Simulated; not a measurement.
Values are calculated unless marked as measured or tabulated.
Neutral bohrium inside a hard spherical wall (all orbitals vanish at R), configuration held at [Rn] 5f14 6d5 7s2 and not refilled when levels cross. Code: a radial shooting solver on a logarithmic mesh with Libxc functionals. Model: scalar-relativistic Kohn-Sham, PBEsol, spin-polarised, spherical densities, point nucleus; open shells are filled with parallel spins first (spin-orbit coupling, left out, can overturn this in heavy ions). Eigenvalues in eV for spin up, with the zero of energy where the potential of the charges vanishes at infinity; a dash marks a level that is unbound or too diffuse for the functional's potential to be trusted. A positive occupied level is held by the wall or, in an anion where self-interaction has pushed it up, behind a barrier. The pressure on the wall is -dE/dV.

R (bohr)  E (hartree)  kinetic (hartree)    e(6p)    e(5f)   e(7s)   e(6d)  e(7p, empty)  e(7d, empty)  pressure (GPa)
free      -41559.8561          53634.789  -44.247  -35.902  -8.122  -5.291        -1.350             -               0
12        -41559.8561          53634.790  -44.246  -35.901  -8.121  -5.290        -1.319         2.016        0.000288
10        -41559.8559          53634.792  -44.231  -35.886  -8.109  -5.277        -1.230         2.935         0.00580
8         -41559.8535          53634.817  -44.105  -35.756  -8.011  -5.165        -0.848         4.979           0.126
7         -41559.8463          53634.880  -43.847  -35.490  -7.804  -4.938        -0.279         7.037           0.618
5         -41559.7115          53635.730  -41.407  -32.891  -5.496  -2.727         4.414        18.266            18.7
2.5       -41552.3518          53667.658  -12.694   -0.493  53.277  33.864        93.591        145.69            5680
1.5       -41471.5333          53967.436   140.79   119.63  420.44  239.07        540.94        657.88          280000

Cost: 8 timed runs behind this took 0.48 to 0.59 s of wall time each (median 0.55 s), on one thread (processor not recorded).
